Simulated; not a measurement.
C$_{2}$H$_{9}$NSSi, SMILES `CN(C)[SiH2]S` at its PBE0-D4/def2-TZVP geometry, where that method's forces vanish. Total charge 0; spin multiplicity 1.

| atom | x (Å) | y (Å) | z (Å) |
| --- | --- | --- | --- |
| C1 | 0.139 | -0.741 | -1.440 |
| N2 | -0.273 | -0.386 | -0.102 |
| C3 | -1.503 | 0.366 | -0.056 |
| Si4 | 0.875 | -0.297 | 1.161 |
| S5 | 2.298 | 1.317 | 1.091 |
| H6 | 1.049 | -1.344 | -1.412 |
| H7 | 0.338 | 0.140 | -2.066 |
| H8 | -0.641 | -1.334 | -1.934 |
| H9 | -1.781 | 0.580 | 0.978 |
| H10 | -2.320 | -0.209 | -0.509 |
| H11 | -1.433 | 1.322 | -0.595 |
| H12 | 0.104 | -0.198 | 2.425 |
| H13 | 1.751 | -1.491 | 1.095 |
| H14 | 1.397 | 2.274 | 1.365 |

(1) For each bond, give half the difference of the two atoms' forces along it (eV/Å; positive pushes the atoms apart) under PBE-D4, r2SCAN-D4, B3LYP-D4, ωB97M-V in def2-TZVPP. (Estimate.)

Results:

(1) The program gave:
```tsv
bond	length (Å)	PBE-D4	r2SCAN-D4	B3LYP-D4	ωB97M-V
C1–N2	1.444	0.06	0.18	0.21	0.22
C1–H6	1.092	0.08	-0.06	-0.10	-0.08
C1–H7	1.099	0.11	-0.04	-0.07	-0.10
C1–H8	1.097	0.10	-0.04	-0.08	-0.10
N2–C3	1.443	0.06	0.18	0.21	0.23
N2–Si4	1.709	0.12	-0.06	-0.03	-0.06
C3–H9	1.092	0.08	-0.06	-0.10	-0.09
C3–H10	1.097	0.11	-0.04	-0.09	-0.11
C3–H11	1.100	0.11	-0.03	-0.06	-0.10
Si4–S5	2.153	0.09	0.06	0.17	0.05
Si4–H12	1.483	0.03	-0.04	-0.13	-0.14
Si4–H13	1.482	0.06	-0.03	-0.13	-0.14
S5–H14	1.344	0.25	0.01	-0.02	-0.08
```

B3LYP here is the variant with VWN-RPA as its local correlation; programs differ in this.

Wall times of runs on this molecule (14 atoms): PBE-D4/def2-TZVPP single point, 3.2 s; PBE0-D4/def2-TZVPP single point, 4 s; B3LYP-D4/def2-TZVPP single point, 6.5 s; r2SCAN-D4/def2-TZVPP single point, 6.5 s; wB97M-V/def2-TZVPP single point, 16 s; PBE0-D4/def2-TZVP relaxation, 31 s. They ran on 4 threads of Arm Neoverse V2. The hosts were shared with other jobs. The program was a development build.
